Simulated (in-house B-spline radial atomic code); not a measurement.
Successive ionisation energies of roentgenium; each step leads to the configuration of the next row (after the last: [Ar] 3d10). Dirac energy differences include first-order Breit, QED and recoil terms. NIST's values go from ground level to ground level; the uncertainty of those that are theory runs from under 0.1 % in few-electron ions to several per cent in heavy many-electron ones. Computed with a B-spline radial code for spherical atoms: Dirac-Hartree-Fock, average of the configuration, finite nuclei.

For ions that NIST doesn't list, the configuration is carried over from the isoelectronic series.

```json
{"ion": "Rg76+", "configuration": "[Ar] 3d10 4s2 4p5", "ionisation energy (eV)": "6539.8", "highest orbital": "4p3/2", "largest mean radius (bohr)": "0.24065"}
{"ion": "Rg77+", "configuration": "[Ar] 3d10 4s2 4p4", "ionisation energy (eV)": "?", "highest orbital": "?", "largest mean radius (bohr)": "?"}
{"ion": "Rg78+", "configuration": "[Ar] 3d10 4s2 4p3", "ionisation energy (eV)": "6741.5", "highest orbital": "4p3/2", "largest mean radius (bohr)": "0.23898"}
{"ion": "Rg79+", "configuration": "[Ar] 3d10 4s2 4p2", "ionisation energy (eV)": "6843.1", "highest orbital": "4p3/2", "largest mean radius (bohr)": "0.23815"}
{"ion": "Rg80+", "configuration": "[Ar] 3d10 4s2 4p1", "ionisation energy (eV)": "6945.2", "highest orbital": "4p3/2", "largest mean radius (bohr)": "0.23733"}
{"ion": "Rg81+", "configuration": "[Ar] 3d10 4s2", "ionisation energy (eV)": "?", "highest orbital": "?", "largest mean radius (bohr)": "?"}
{"ion": "Rg82+", "configuration": "[Ar] 3d10 4s1", "ionisation energy (eV)": "7965.9", "highest orbital": "4s1/2", "largest mean radius (bohr)": "0.21171"}
```

(1) Fill in the row of Rg77+.

(2) Fill in the row of Rg81+.

Answers

(1) ionisation energy (eV): 6640.4; highest orbital: 4p3/2; largest mean radius (bohr): 0.23981.

(2) ionisation energy (eV): 7851.8; highest orbital: 4s1/2; largest mean radius (bohr): 0.21241.

Timing: 8 timed runs behind this took 0.27 to 1 s of wall time each (median 0.58 s), on one thread (processor not recorded).
